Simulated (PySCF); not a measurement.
**How methods differ on the ionisation energy of U⁵⁰⁺**

U⁵⁰⁺ [Kr] 4d6 (5D) → U⁵¹⁺ [Kr] 4d5 (6S), as a difference of total energies. Computed with PySCF 2.14 in an even-tempered Gaussian basis (18 s from 6.6 bohr⁻², ratio 2.5; 14 p from 8.6 bohr⁻², ratio 2.5; 8 d from 8.6 bohr⁻², ratio 2.5; 4 f from 39 bohr⁻², ratio 2.7; 3 g from 58 bohr⁻², ratio 2.7), with the spin-free X2C one-electron Hamiltonian (Gaussian nucleus). Correlated levels: outer shells: [Ar] 3d10 frozen; virtual orbitals above 40 to 60 times the deepest correlated orbital energy dropped. The calculations carry no spin-orbit coupling.

| method | ionisation energy (eV) |
| --- | --- |
| UHF | 2880.1 |
| BP86 | 2884.5 |
| B2PLYP | 2882.3 |
| MP2 (outer shells) | 2880.4 |
| SCS-MP2 (outer shells) | 2880.6 |

Spin-orbit coupling is strong in these open shells (close to jj coupling). The scalar numbers leave it out and a first-order estimate fails, so it can dominate the gap to the real levels.

Breit and QED terms and the two-electron picture change are absent.

For comparison: 2867 ± 4 eV (theoretical estimate listed by NIST; NIST Atomic Spectra Database, ionization energies).
